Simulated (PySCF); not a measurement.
Electron correlation in U²⁺ (uranium, charge +2)

[Rn] 5f3 7s1, one real determinant (an excited configuration). Calculation: PySCF 2.14, in cc-pVDZ-X2C; scalar relativity by spin-free X2C-1e. Frozen: [Xe] 4f14 5d10; 12 electrons correlated.

```tsv
level	correlation energy (mhartree)
CCSD	-282.55
(T)	-10.53
CCSD(T)	-293.08
```

Diagnostics: T1 = 0.068, D1 = 0.3327, largest double amplitude 0.104.

**Question.** Is a single reference adequate?

**Answer.** Not fully. The real determinant used has ⟨L²⟩ near 34 against 42 for a pure I term, so it mixes terms. Spin-orbit coupling, absent here, splits the open shell strongly. T1 exceeds 0.03, a sign that the reference determinant is poor.

The reference is one real determinant that mixes LS terms of this configuration.
